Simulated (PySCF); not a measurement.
methylsilane (CH6Si), singlet, at a GFN2-xTB geometry; PBE0/6-31G, IEF-PCM(dichloromethane) in PySCF.

Here is a job for PySCF.
```python
from pyscf import gto, scf, dft, solvent

mol = gto.M(
    atom='''
C    -0.012982    0.003921   -1.250229
Si    0.006698   -0.002023    0.645100
H    -0.011472   -1.007123   -1.648301
H    -0.896506    0.506413   -1.634364
H     0.856732    0.516187   -1.652539
H     0.004136    1.376816    1.139467
H    -1.179771   -0.700412    1.145246
H     1.210993   -0.687083    1.120463
''',
    basis='6-31g',
    charge=0,
    spin=0,
    verbose=4,
)

mf = dft.RKS(mol)
mf.xc = 'pbe0'
mf = mf.PCM()
mf.with_solvent.method = 'IEF-PCM'
mf.with_solvent.eps = 8.93
mf.kernel()
mf.analyze()
```

What the program printed (banner, timings and long lists left out):

```
PySCF version 2.14.0

[INPUT] verbose = 4
[INPUT] num. atoms = 8
[INPUT] num. electrons = 26
[INPUT] charge = 0
[INPUT] spin (= nelec alpha-beta = 2S) = 0
[INPUT] symmetry False subgroup None
[INPUT] Mole.unit = angstrom
[INPUT] Symbol           X                Y                Z      unit          X                Y                Z       unit  Magmom
[INPUT]  1 C     -0.012982000000   0.003921000000  -1.250229000000 AA   -0.024532424549   0.007409616134  -2.362590402989 Bohr   0.0
[INPUT]  2 Si     0.006698000000  -0.002023000000   0.645100000000 AA    0.012657385582  -0.003822915950   1.219062322957 Bohr   0.0
[INPUT]  3 H     -0.011472000000  -1.007123000000  -1.648301000000 AA   -0.021678938101  -1.903186643750  -3.114837460847 Bohr   0.0
[INPUT]  4 H     -0.896506000000   0.506413000000  -1.634364000000 AA   -1.694150809029   0.956981875919  -3.088500347849 Bohr   0.0
[INPUT]  5 H      0.856732000000   0.516187000000  -1.652539000000 AA    1.618988842151   0.975452059061  -3.122846120163 Bohr   0.0
[INPUT]  6 H      0.004136000000   1.376816000000   1.139467000000 AA    0.007815907251   2.601805163919   2.153280557980 Bohr   0.0
[INPUT]  7 H     -1.179771000000  -0.700412000000   1.145246000000 AA   -2.229444079704  -1.323586854359   2.164201285254 Bohr   0.0
[INPUT]  8 H      1.210993000000  -0.687083000000   1.120463000000 AA    2.288445108765  -1.298398694845   2.117368202709 Bohr   0.0

nuclear repulsion = 62.7681276358332
number of shells = 24
number of NR pGTOs = 92
number of NR cGTOs = 34
basis = 6-31g
ecp = {}

******** <class 'pyscf.solvent._attach_solvent.PCMRKS'> ********
method = PCMRKS
initial guess = minao
damping factor = 0
level_shift factor = 0
DIIS = <class 'pyscf.scf.diis.CDIIS'>
diis_start_cycle = 1
diis_space = 8
diis_damp = 0
SCF conv_tol = 1e-09
SCF conv_tol_grad = None
SCF max_cycles = 50
direct_scf = True
direct_scf_tol = 1e-13
XC library pyscf.dft.libxc version 7.1.2
    S. Lehtola, C. Steigemann, M. J. T. Oliveira, and M. A. L. Marques,  SoftwareX 7, 1–5 (2018)
XC functionals = pbe0
    C. Adamo and V. Barone,  J. Chem. Phys. 110, 6158 (1999)
    M. Ernzerhof and G. E. Scuseria,  J. Chem. Phys. 110, 5029 (1999)
radial grids:
    Treutler-Ahlrichs [JCP 102, 346 (1995); DOI:10.1063/1.469408] (M4) radial grids

becke partition: Becke, JCP 88, 2547 (1988); DOI:10.1063/1.454033
pruning grids: <function nwchem_prune>
grids dens level: 3
symmetrized grids: False
atomic radii adjust function: <function treutler_atomic_radii_adjust>
small_rho_cutoff = 0
******** <class 'pyscf.solvent.pcm.PCM'> (In testing) ********

WARN: PCM is an experimental feature. It is still in testing.
Features and APIs may be changed in the future.

lebedev_order = 29 (302 grids per sphere)
eps = 8.93
frozen = False
Set gradient conv threshold to 3.16228e-05
Initial guess from minao.
tot grids = 92152
PCM E_diel = -0.000262635461958652
Solvent Energy = -0.000262635461958652
init E= -330.78884039137
  HOMO = -0.357615861594888  LUMO = 0.0120519097350074  gap/eV = 10.05917
PCM E_diel = -0.000898295430507592
Solvent Energy = -0.000898295430507592
cycle= 1 E= -330.941881865536  delta_E= -0.153  |g|= 0.281  |ddm|= 2.14
  HOMO = -0.287634283148214  LUMO = 0.0657828139792935  gap/eV = 9.61697
PCM E_diel = -0.00089286037655021
Solvent Energy = -0.00089286037655021
cycle= 2 E= -330.936064522318  delta_E= 0.00582  |g|= 0.31  |ddm|= 0.504
  HOMO = -0.332223031301729  LUMO = 0.0539091390720745  gap/eV = 10.50719
PCM E_diel = -0.000701345137541421
Solvent Energy = -0.000701345137541421
cycle= 3 E= -330.962835335118  delta_E= -0.0268  |g|= 0.00845  |ddm|= 0.276
  HOMO = -0.330838237279032  LUMO = 0.0545320227277746  gap/eV = 10.48646
PCM E_diel = -0.00072301475736157
Solvent Energy = -0.00072301475736157
cycle= 4 E= -330.962858969228  delta_E= -2.36e-05  |g|= 0.00159  |ddm|= 0.0142
  HOMO = -0.331235216291221  LUMO = 0.054401822587542  gap/eV = 10.49372
PCM E_diel = -0.000721229060286392
Solvent Energy = -0.000721229060286392
cycle= 5 E= -330.962859891522  delta_E= -9.22e-07  |g|= 0.000275  |ddm|= 0.00303
  HOMO = -0.331173297835484  LUMO = 0.0544591892566959  gap/eV = 10.49359
PCM E_diel = -0.000721219396142943
Solvent Energy = -0.000721219396142943
cycle= 6 E= -330.962859925785  delta_E= -3.43e-08  |g|= 1.41e-05  |ddm|= 0.000539
  HOMO = -0.331175060293515  LUMO = 0.0544577082900064  gap/eV = 10.49360
PCM E_diel = -0.000721279410728057
Solvent Energy = -0.000721279410728057
cycle= 7 E= -330.962859925892  delta_E= -1.07e-10  |g|= 9.49e-07  |ddm|= 4.61e-05
  HOMO = -0.331175154675267  LUMO = 0.0544577026323732  gap/eV = 10.49360
PCM E_diel = -0.000721281119844376
Solvent Energy = -0.000721281119844376
Extra cycle  E= -330.962859925892  delta_E= -2.27e-13  |g|= 3.57e-07  |ddm|= 2.57e-06
converged SCF energy = -330.962859925892
**** SCF Summaries ****
Total Energy =                        -330.962859925891962
Nuclear Repulsion Energy =              62.768127635833181
One-electron Energy =                 -580.390371914958223
Two-electron Energy =                  186.660105634352959
Two-electron Coulomb Energy =          215.049285388355855
DFT Exchange-Correlation Energy =      -28.389179754002885
HOMO-LUMO gap [eV] =                    10.493604542193763
**** MO energy ****
MO #1   energy= -66.2348689645457  occ= 2
MO #2   energy= -10.2074916970948  occ= 2
MO #3   energy= -5.32826373372751  occ= 2
MO #4   energy= -3.6609750923806   occ= 2
MO #5   energy= -3.66097493641028  occ= 2
MO #6   energy= -3.66027617656268  occ= 2
MO #7   energy= -0.717082423386527 occ= 2
MO #8   energy= -0.545611621554762 occ= 2
MO #9   energy= -0.417041625922033 occ= 2
MO #10  energy= -0.417038639880343 occ= 2
MO #11  energy= -0.346650492499023 occ= 2
MO #12  energy= -0.346647838748152 occ= 2
MO #13  energy= -0.331175154675267 occ= 2
MO #14  energy= 0.0544577026323732 occ= 0
MO #15  energy= 0.0992371640741638 occ= 0
MO #16  energy= 0.0992378511707096 occ= 0
MO #17  energy= 0.151527465028096  occ= 0
MO #18  energy= 0.157118574187317  occ= 0
MO #19  energy= 0.170075314105006  occ= 0
MO #20  energy= 0.170075942792094  occ= 0
MO #21  energy= 0.265503358295995  occ= 0
 ** Mulliken pop on meta-lowdin orthogonal AOs  **
 ** Mulliken pop  **
pop of  0 C 1s            1.99989
pop of  0 C 2s            1.06223
pop of  0 C 3s            0.00124
pop of  0 C 2px           1.14934
pop of  0 C 2py           1.14934
pop of  0 C 2pz           1.18881
pop of  0 C 3px           0.00184
pop of  0 C 3py           0.00184
pop of  0 C 3pz           0.00182
pop of  1 Si 1s           2.00000
pop of  1 Si 2s           1.99986
pop of  1 Si 3s           1.07658
pop of  1 Si 4s           0.00580
pop of  1 Si 2px          1.99990
pop of  1 Si 2py          1.99990
pop of  1 Si 2pz          1.99988
pop of  1 Si 3px          0.87970
pop of  1 Si 3py          0.87971
pop of  1 Si 3pz          0.76768
pop of  1 Si 4px          0.01393
pop of  1 Si 4py          0.01393
pop of  1 Si 4pz          0.01179
pop of  2 H 1s            0.86067
pop of  2 H 2s            0.00744
pop of  3 H 1s            0.86068
pop of  3 H 2s            0.00744
pop of  4 H 1s            0.86068
pop of  4 H 2s            0.00744
pop of  5 H 1s            1.06141
pop of  5 H 2s            0.00213
pop of  6 H 1s            1.06142
pop of  6 H 2s            0.00213
pop of  7 H 1s            1.06142
pop of  7 H 2s            0.00213
 ** Mulliken atomic charges  **
charge of    0C =     -0.55636
charge of    1Si =      0.35133
charge of    2H =      0.13189
charge of    3H =      0.13189
charge of    4H =      0.13188
charge of    5H =     -0.06354
charge of    6H =     -0.06355
charge of    7H =     -0.06354
Dipole moment(X, Y, Z, Debye): -0.00771,  0.00230, -0.74141
```
